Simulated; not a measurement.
All-electron atom: the thulium ion Tm2+ in [Xe] 4f13 (the NIST ground configuration).

All-electron calculation, scalar-relativistic Kohn-Sham, LDA (Slater exchange, Perdew-Zunger correlation), spin-unpolarised, spherical densities, point nucleus. Program: a radial shooting solver on a logarithmic mesh with Libxc functionals.

Energy parts (eV):
total: -368941.02
kinetic: 400970.99
electron-nucleus: -906106.39
Hartree: 143715.10
exchange-correlation: -7520.71

Orbitals (lengths in bohr, moments of r in powers of bohr; r(max) is where P^2 peaks):
orbital  occ.  eigenvalue (eV)   r(max)      <r>       <r^4>      <r^2>
1s          2        -59253.77  0.01262  0.02002   8.092e-07  0.0005490
2s          2        -10010.23  0.07194  0.08492   0.0001251   0.008524
2p          6        -8843.402  0.05856  0.07543  0.00009550   0.006949
3s          2        -2260.376   0.2034   0.2212    0.004709    0.05590
3p          6        -1907.101   0.2003   0.2205    0.004982    0.05633
3d         10        -1470.211   0.1632   0.1999    0.003892    0.04690
4s          2        -456.3070   0.4644   0.4981      0.1144     0.2803
4p          6        -340.1798   0.4857   0.5288      0.1521     0.3184
4d         10        -185.9857   0.5011   0.5721      0.2371     0.3803
4f         13         -17.8744   0.4952   0.7986       2.539     0.8716
5s          2         -68.2834    1.090    1.229       4.348      1.702
5p          6         -41.7165    1.253    1.463       9.360      2.437

The highest occupied level is 4f at -17.874 eV. For comparison, the ionisation energy in NIST's Atomic Spectra Database is 23.66 eV (semi-empirical). In exact Kohn-Sham theory the highest level is minus the ionisation energy, but local and semilocal functionals leave it too shallow, through self-interaction and a potential that decays too fast; potentials with the right tail come closer.

Beside tabulated values, note that spin-unpolarised runs miss the spin-polarisation part of the exchange energy of open shells.

Time and hardware: the run behind this took 0.16 s of wall time on one thread (processor not recorded).
